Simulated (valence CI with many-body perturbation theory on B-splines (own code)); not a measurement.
The numbers below are computed, except where a source is named.
**From CI to CI+MBPT in Bh XXV**

Method: configuration interaction combined with many-body perturbation theory (CI+MBPT): five valence electrons over a frozen Dirac-Fock core [Xe] 4f14 5d10, radial functions for each j: 7 s, 7 p, 7 d, 7 f, 4 g, 2 h, with the one-electron correlation potential Σ1, the two-electron term Σ2, the three-electron term Σ3, Breit, model QED; selected CI, second order for the rest, scaled by the run's own slope (own B-spline code, finite nucleus).

No measured levels were compared; by estimate terms of the open shell hold to a few per cent of their energy, and close levels can change places; configurations with another count of f electrons can be misplaced by thousands of cm⁻¹. Core correlation moves these levels by up to 14000 cm⁻¹, and in measured spectra 5 to 20 % of such shifts remained as error; rates that hang on mixing are uncertain with them. Among the levels kept, up to 340 cm⁻¹ of a level comes from second order outside the variational space, and about a tenth of that is noise between levels of different J, which matters for small intervals. The start configuration was taken from a lighter ion of the sequence.

Each rung adds one term. CI alone is the Dirac-Coulomb CI over the frozen core; QED comes last and gives the full result, which names the levels. Energies are above (5f5/2^3 6s^2) J=9/2 on the same rung, in cm⁻¹.

Levels are named by their leading jj configuration (3d3/2^4 stands for four electrons in 3d with j = 3/2), which in mixed levels can hold well under half, so a name can repeat and another be missing. Letters in brackets count levels of one name in rising energy.

```tsv
Level	CI alone	Σ1	Σ2	Σ3	Breit	QED	Full
(5f5/2^3 6s^2) J=3/2	22542	+52	-640	+275	+252	+6.4	22488
(5f5/2^3 6s^2) J=5/2	37802	+167	-1263	+221	+144	-15	37055
(5f5/2^2 5f7/2 6s^2) J=11/2 [a]	39210	+1152	+939	-16	-1210	+177	40252
(5f5/2^2 5f7/2 6s^2) J=9/2 [a]	52823	+1130	+868	-120	-1083	+169	53787
(5f5/2^2 5f7/2 6s^2) J=13/2	60170	+1357	+120	-20	-1557	+199	60269
(5f5/2^2 5f7/2 6s^2) J=5/2 [a]	60271	+1190	+130	+71	-951	+173	60884
(5f5/2^4 6s) J=7/2	83439	+2945	-16653	+295	-4373	-4724	60929
(5f5/2^2 5f7/2 6s^2) J=3/2 [a]	59491	+1202	+675	+472	-897	+179	61124
(5f5/2^2 5f7/2 6s^2) J=7/2 [a]	62444	+1199	+562	-75	-1069	+174	63236
(5f5/2^2 5f7/2 6s^2) J=7/2 [b]	71742	+1291	-475	+131	-1030	+172	71830
(5f5/2^2 5f7/2 6s^2) J=15/2	73856	+1383	-1254	-25	-1701	+191	72450
(5f5/2^4 6s) J=9/2	94639	+3026	-15725	+149	-4515	-4724	72851
(5f5/2^2 5f7/2 6s^2) J=1/2	79844	+1255	-936	+581	-846	+192	80091
(5f5/2^2 5f7/2 6s^2) J=5/2 [b]	80231	+1187	-992	+351	-815	+158	80121
(5f5/2^2 5f7/2 6s^2) J=3/2 [b]	80209	+1231	-942	+402	-895	+169	80174
(5f5/2^2 5f7/2 6s^2) J=11/2 [b]	82073	+1318	-1291	+295	-1310	+186	81272
(5f5/2^4 6s) J=3/2	106344	+2865	-16843	+597	-4075	-4744	84143
(5f5/2^2 5f7/2 6s^2) J=9/2 [b]	87514	+1568	-1041	+73	-1412	+212	86915
(5f5/2^4 6s) J=5/2	109899	+2917	-16195	+482	-4186	-4744	88173
```

The middle columns are the shifts that each term adds.

Q: How does the ionisation energy move along the ladder, and which term matters most?

A: CI alone 586.47, + Σ1 589.22, + Σ2 592.36, + Σ3 592.17, + Breit 592.15, + QED 592.27 eV. The largest step is Σ2, 3.13 eV.

Time and hardware: the calculation behind this took 24 min of wall time on one thread of Intel Xeon at 2.3 GHz. The host was shared, so the time is rough.
